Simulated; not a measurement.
The first iterations of a band of CH5N + CH6Ge (15 atoms, charge 0, multiplicity 1).

These are results of RHF/def2-SVP, not measurements.

| Quantity | Value |
| --- | --- |
| movable images | 7 |
| climbing image | yes |
| spring | 5.0 eV/Å² |
| optimiser | quadratic models (default) |
| start path | through a guess of the saddle point |
| force threshold | 0.03 eV/Å |
| iteration limit | 60 |
| end points | relaxed |

Initial state:

```xyz
15
Properties=species:S:1:pos:R:3
Ge -0.888 -0.453 -2.013
H 0.582 -0.830 -2.259
H -1.694 -0.775 -3.281
H -0.967 1.061 -1.757
C -1.602 -1.442 -0.477
H 1.941 0.023 0.462
N 1.920 0.986 0.744
C 1.238 1.163 2.006
H -1.027 -1.219 0.423
H -1.553 -2.516 -0.658
H -2.643 -1.170 -0.296
H 1.482 1.508 0.007
H 0.185 0.851 2.015
H 1.755 0.600 2.785
H 1.271 2.214 2.298
```

Final state:

```xyz
15
Properties=species:S:1:pos:R:3
Ge -1.057 0.404 -0.836
H 3.258 -1.467 -0.824
H -0.853 0.435 -2.359
H -2.153 1.430 -0.467
C -1.598 -1.371 -0.218
H 2.665 -1.031 -0.688
N 0.568 0.848 -0.103
C 0.750 1.074 1.314
H -1.737 -1.382 0.865
H -0.838 -2.110 -0.477
H -2.543 -1.663 -0.681
H 1.116 1.476 -0.661
H 0.344 2.029 1.672
H 0.267 0.281 1.888
H 1.811 1.047 1.575
```

| iteration | highest image above the first end (eV) | largest band force component (eV/Å) |
| --- | --- | --- |
| 1 | 4.727 | 11.015 |
| 2 | 3.250 | 2.642 |
| 3 | 3.232 | 1.844 |
| 4 | 2.990 | 1.334 |
| 5 | 2.824 | 4.352 |
| 6 | 2.451 | 1.565 |
| 7 | 2.232 | 0.882 |
| 8 | 2.228 | 2.031 |
| 9 | 1.971 | 0.722 |
| 10 | 2.080 | 2.800 |

**Question.** Does the band converge within its limit, and where does its top end?

**Answer.** The forces met the threshold. It ended after 30 iterations with the highest image 2.687 eV above the first end. Neighbouring images differ by up to 1.9 eV, so the band resolves the path poorly. A vibrational analysis at the climbing image gives one clearly imaginary mode, 740i cm⁻¹: a first-order saddle point. The orbitals stay closed-shell, which can raise the energy where a bond breaks towards radicals; this wasn't checked here.

Run time: 16 min on 2 threads of Intel(R) Xeon(R) Platinum 8259CL CPU @ 2.50GHz (Skylake/Cascade Lake) (shared host), peak memory 0.34 GiB.
